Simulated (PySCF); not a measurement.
Job file and geometry (Å, from PBE0-D3(BJ)/def2-SVP) of an NMR shielding run on `CC#[N]->[Zr]([Cl])([Cl])([Cl])([Cl])<-[N]#CC`, C4H6Cl4N2Zr, PySCF, GIAO PBE0/pcSseg-1 Zr:def2-TZVP NMR shielding, core potentials past Kr, else non-relativistic, gas phase; density fitting, a coarse starting grid and PySCF grid level 2 are the driver's defaults:

```
$ OMP_NUM_THREADS=1 python probes_run.py task.json out

{"job": {"kind": "nmr", "xc": "PBE0", "basis": {"default": "pcSseg-1", "Zr": "def2-TZVP"}}, "charge": 0, "multiplicity": 1}
Zr    -0.066939     0.006874     0.002308
N     -0.051966     0.060072     2.305284
C     -0.008958     0.117485     3.454295
C      0.050106     0.205459     4.894478
H      1.100028     0.286444     5.211948
H     -0.398195    -0.691734     5.344485
H     -0.497345     1.097588     5.231395
N     -0.050451    -0.069531    -2.298609
C     -0.018935    -0.129073    -3.447805
C      0.034534    -0.211526    -4.888507
H     -0.705935     0.471313    -5.328814
H     -0.190316    -1.240730    -5.203714
H      1.040552     0.062653    -5.236909
Cl     2.296488    -0.296997    -0.328492
Cl    -2.424366     0.304053    -0.354511
Cl     0.232446     2.373181     0.309522
Cl    -0.369279    -2.346100     0.393886
```

Question: Write the output of this run.

Answer: 
```
coarse grid: 79264 points
cycle   1  E = -2151.6496163038  dE = -3.626e+00  |g| = 1.997e+00  |ddm| = 5.645e+00
cycle   2  E = -2149.6176191851  dE =  2.032e+00  |g| = 3.388e+00  |ddm| = 4.962e+00
cycle   3  E = -2152.4883604979  dE = -2.871e+00  |g| = 9.235e-01  |ddm| = 3.499e+00
cycle   4  E = -2152.6495631013  dE = -1.612e-01  |g| = 3.787e-01  |ddm| = 9.443e-01
cycle   5  E = -2152.6829968287  dE = -3.343e-02  |g| = 9.404e-02  |ddm| = 3.678e-01
cycle   6  E = -2152.6849190215  dE = -1.922e-03  |g| = 1.362e-02  |ddm| = 9.795e-02
cycle   7  E = -2152.6849560442  dE = -3.702e-05  |g| = 5.118e-03  |ddm| = 1.438e-02
cycle   8  E = -2152.6849624220  dE = -6.378e-06  |g| = 1.394e-03  |ddm| = 4.406e-03
final grid: 160440 points
cycle   9  E = -2152.6848818757  dE =  1.583e-06  |g| = 3.091e-03  |ddm| = 3.074e-03
cycle  10  E = -2152.6848712101  dE =  1.067e-05  |g| = 7.637e-03  |ddm| = 6.273e-03
cycle  11  E = -2152.6848839377  dE = -1.273e-05  |g| = 3.117e-04  |ddm| = 4.558e-03
cycle  12  E = -2152.6848839593  dE = -2.161e-08  |g| = 9.852e-05  |ddm| = 2.538e-04
cycle  13  E = -2152.6848839613  dE = -2.052e-09  |g| = 1.032e-05  |ddm| = 5.788e-05
cycle  14  E = -2152.6848839614  dE = -2.183e-11  |g| = 4.963e-06  |ddm| = 1.295e-05
converged SCF energy = -2152.6848839614

GIAO shielding tensors (ppm)
atom      isotropic    diamagn.    paramagn.     s11        s22        s33       span
  0 Zr         nan         nan         nan        nan        nan        nan        nan
  1 N       11.793     337.278    -325.485   -149.482   -138.741    323.603    473.085
  2 C       54.163     275.208    -221.045    -46.156    -45.818    254.464    300.620
  3 C      182.780     249.118     -66.338    173.809    175.026    199.504     25.695
  4 H       28.962      25.779       3.183     24.102     27.001     35.783     11.681
  5 H       29.035      25.169       3.866     24.084     26.986     36.036     11.953
  6 H       28.984      25.460       3.524     24.059     27.038     35.855     11.795
  7 N       11.942     337.279    -325.337   -149.068   -138.701    323.595    472.663
  8 C       54.158     275.228    -221.070    -46.208    -45.830    254.513    300.721
  9 C      182.803     249.135     -66.332    173.850    175.036    199.524     25.675
 10 H       29.024      25.174       3.851     24.100     26.976     35.997     11.897
 11 H       28.972      25.540       3.432     24.117     26.980     35.817     11.700
 12 H       28.995      25.701       3.294     24.036     27.078     35.873     11.837
 13 Cl     444.802    1150.800    -705.998    137.125    340.797    856.484    719.359
 14 Cl     438.672    1150.387    -711.716    122.242    336.238    857.536    735.294
 15 Cl     440.628    1150.638    -710.011    126.807    339.554    855.522    728.714
 16 Cl     442.657    1150.548    -707.891    133.189    336.706    858.075    724.886
```

Question: Turn these shieldings into chemical shifts. Shifts are taken against calculated references (same method and geometry level): 15N (σref 265.67) vs NH3; 13C (σref 184.41), 1H (σref 31.27) vs TMS; HCl for 35Cl (σref 943.27).

Answer: Averaging equivalent atoms: N 1/7: 253.8; C 2/8: 130.2; C 3/9: 1.6; H 4/5/6/10/11/12: 2.27; Cl 13/14/15/16: 502 ppm. No reference was computed at this level for Zr. Experimental scales use liquid or dissolved standards, which lie at an offset from isolated NH3 (liquid NH3: subtract about 20 ppm). Unscaled 15N shifts of sp2 nitrogen come out 20 to 40 ppm too high even then.

Zr is described by an effective core potential, so it has no shielding of its own here; spin–orbit effects on the atoms bonded to it, which can be large, are absent, and the values of these neighbours are rough.

Size and cost of the density-fitted run: 268 basis functions, 110 s wall time on 1 thread of an Arm Neoverse V2, shared host; peak memory 1.5 GiB.
